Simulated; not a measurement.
CH3NS, SMILES `N[C]S` (charge 0, multiplicity 1).

Cartesian coordinates (Å):
```xyz
6

N     -0.8376     0.0078     0.4387
C      0.0155    -0.9781     0.3223
S      1.6093    -0.5985    -0.0739
H     -1.7958    -0.1957     0.6749
H     -0.6123     0.9937     0.3067
H      1.6209     0.7708    -0.1917
```
Charge 0, multiplicity 1.

Give the natural occupations of the active orbitals, the CASSCF energy and the corrected energy for frozen-core SC-NEVPT2@CASSCF(2e,2o)/cc-pVTZ // PBE0-D3(BJ)/def2-TZVP.


```yaml
natural_occupations: 1.98, 0.02
CASSCF energy: -491.6040 Ha
corrected_energy: -492.1154 Ha
```
